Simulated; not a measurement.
Results of a calculation; reference values are marked as such.
The germanium ion Ge4+, 28 electrons, occupied as [Ne] 3s2 3p5 3d10 4p1 (not the ground configuration). Level of theory: scalar-relativistic Kohn-Sham, exchange-only LDA, spin-polarised, spherical densities, finite nucleus; open shells are filled with parallel spins first; Fermi nuclear charge, rms radius 4.0742 fm (a radial shooting solver on a logarithmic mesh with Libxc functionals).

Local quantities along the radius. ELF = 1/(1 + alpha^2) is the electron localisation function; alpha = (tau - tau_W)/tau_unif compares the Pauli kinetic energy density with that of the uniform gas (summed over spins). tau is taken from the large components.

| r (bohr) | ELF | alpha |
|---|---|---|
| 0.002327 | 1.000 | 0.01829 |
| 0.00303 | 1.000 | 0.01894 |
| 0.003946 | 1.000 | 0.02013 |
| 0.005138 | 1.000 | 0.02206 |
| 0.00669 | 0.999 | 0.02508 |
| 0.008711 | 0.999 | 0.02984 |
| 0.01125 | 0.999 | 0.03732 |
| 0.01465 | 0.997 | 0.05049 |
| 0.01908 | 0.994 | 0.07484 |
| 0.02484 | 0.985 | 0.1242 |
| 0.03235 | 0.948 | 0.2346 |
| 0.04212 | 0.802 | 0.4966 |
| 0.05485 | 0.479 | 1.044 |
| 0.07085 | 0.292 | 1.558 |
| 0.09226 | 0.389 | 1.253 |
| 0.1201 | 0.663 | 0.7125 |
| 0.1564 | 0.794 | 0.5096 |
| 0.2037 | 0.703 | 0.6505 |
| 0.2652 | 0.342 | 1.388 |
| 0.3454 | 0.273 | 1.631 |
| 0.4461 | 0.578 | 0.8546 |
| 0.5809 | 0.746 | 0.5833 |
| 0.7564 | 0.700 | 0.6547 |
| 0.985 | 0.454 | 1.096 |
| 1.283 | 0.159 | 2.299 |
| 1.67 | 0.111 | 2.832 |
| 2.175 | 0.232 | 1.818 |
| 2.809 | 0.204 | 1.974 |
| 3.658 | 0.042 | 4.774 |
| 4.763 | 0.002 | 24.70 |

On this mesh the ELF has minima near r = 0.071, 0.30, 1.5 bohr, which separate the shells, and maxima near 0.16 (0.79), 0.58 (0.75), 2.5 (0.25).

Cost: the run behind this took 0.21 s on one thread of Arm Neoverse N1. The host was shared with other jobs, which can slow a run.
